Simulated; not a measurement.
Abridged output of a molecular run:

```
Functional definition: HF
1717 factors; integrals over basis functions are off by at most 1.3e-3 eV
mean field evaluation 1: about -33524.7581 eV, gradient 4.5e1 eV
mean field evaluation 2: about -33525.1222 eV, gradient 4.5e1 eV
mean field evaluation 4: about -33529.5468 eV, gradient 4.2e0 eV
mean field evaluation 8: about -33529.6370 eV, gradient 3.8e-1 eV
mean field evaluation 16: about -33529.6379 eV, gradient 1.2e-6 eV
mean field -33529.63790098 eV, -1232.1914656562 hartree, gradient 1.2e-6 eV, S^2 0.000000; 0 other end points of the search recorded, 0 dependent functions left out
18 core orbitals not correlated: weight in the atoms' cores, before any rotation towards them, 1.000 or more for the frozen orbitals, at most 0.000 for the correlated occupied ones
reference -33529.63790098 eV, -1232.1914656562 hartree; 18, 18 occupied and 253, 253 virtual orbitals, 1717 factors
second order -28.58633405 eV of doubles, -0.00000000 eV of singles
cycle   1  -29.16143620 eV  change   -5.8e-1 eV  update   1.2e-1
cycle   2  -29.85992367 eV  change   -7.0e-1 eV  update   3.8e-2
cycle   3  -30.02500820 eV  change   -1.7e-1 eV  update   2.0e-2
cycle   4  -30.00995744 eV  change    1.5e-2 eV  update   5.1e-3
cycle   5  -30.00479633 eV  change    5.2e-3 eV  update   2.3e-3
cycle   6  -30.00582871 eV  change   -1.0e-3 eV  update   7.9e-4
cycle   7  -30.00556466 eV  change    2.6e-4 eV  update   3.4e-4
cycle   8  -30.00539685 eV  change    1.7e-4 eV  update   1.4e-4
cycle   9  -30.00546437 eV  change   -6.8e-5 eV  update   7.1e-5
cycle  10  -30.00546700 eV  change   -2.6e-6 eV  update   3.0e-5
perturbative correction -1.22175612 eV, -0.0448987092 hartree
Total energy: -33560.86512410 eV, -1233.3390449392 hartree
```

Its atoms:

Cartesian coordinates in Å:
```
N -0.526 -0.741 1.734
Si -0.648 -0.061 0.188
C 0.877 0.820 -0.392
Cl 2.312 0.394 0.580
Si 0.842 -0.224 -2.044
F -0.310 0.676 -2.773
H 0.388 -0.902 2.126
H -1.225 -1.359 2.110
H -1.931 0.632 -0.049
H 0.818 1.898 -0.517
H -0.597 -1.134 -0.963
```

(1) Which basis set was used?
A. cc-pV(D+d)Z
B. def2-SVPD
C. def2-SVP
D. def2-TZVPP

(2) Write the keys of the input that set method, charge and spin (a neutral closed shell needs none for the last two).

Results:

(1) D. It gives 289 functions.

(2) 
```yaml
correlation: {method: ccsd_t}
```

Wall-clock time of a run on this molecule (11 atoms): CCSD(T)/def2-TZVPP single point, 2.4 min. It ran on 4 threads of Intel Xeon Platinum 8581C. The host was shared, so the time is rough. The program was a development build.
